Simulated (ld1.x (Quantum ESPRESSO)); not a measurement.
**PBE TM dataset for plutonium (Pu), scalar-relativistic all-electron reference.**

- Element: Pu
- Generator: ld1.x (Quantum ESPRESSO) 7.5
- Type: norm-conserving Troullier–Martins (Kleinman–Bylander form)
- Functional: PBE
- Relativity: scalar-relativistic
- Frozen core: [Xe] 4f14 5d10
- Valence charge: 16
- Reference configuration: 5f6 6s2 6p6 6d0 7s1.5 7p0 (charge +0.5)
- Partial waves: 6p (bound): rc 2.35 bohr; 6d (bound, empty): rc 3.15 bohr; 5f (bound): rc 1.30 bohr; 6s (bound): rc 1.65 bohr
- Local potential: the s channel
- Core correction: a·sin(br)/r model core, default radius (core density twice the valence density)

Occupied shells without a wave of their own: 7s. They enter only through the test configuration that unscreens the potential, and ld1.x also counts them in the model core charge.

All-electron outer shells of the reference configuration (PBE, scalar-relativistic, ld1.x):

| shell | level (eV) | outermost node (bohr) | outermost maximum (bohr) |
| --- | --- | --- | --- |
| 5p | -225.91 | 0.39 | 0.67 |
| 5d | -108.89 | 0.41 | 0.76 |
| 6s | -51.98 | 0.75 | 1.29 |
| 6p | -25.35 | 0.85 | 1.56 |
| 7s | -6.30 | 1.69 | 3.38 |
| 5f | -4.90 | 0.42 | 0.99 |
| 6d | -3.93 | 1.03 | 2.42 |
| 7p | -2.92 | 2.17 | 4.80 |

What the tests gave:

```
Cutoffs needed      : 140 Ry and 160 Ry (the cutoffs (Ry, on a coarse ladder) from which the occupation-weighted sum of valence levels, in a spherical-Bessel basis at the reference potential, stays within 10 and 1 mRy of its value at 400 Ry)
Ghost test          : no extra level below or beside the all-electron valence levels (p, d, f, s tested) (spherical-Bessel basis up to 400 Ry, 20 bohr box)
Configuration tests : 1 of 7 tests not solved or not reliable
```

ld1.x takes every shell without a wave as core, so the model core holds the 7s electrons as well and exchange and correlation see them twice. This cancels in the reference configuration, but the file is broken for other ones, and its errors say nothing about a proper core correction.

Generation and tests took about 2.9 s on one core of a shared server CPU.
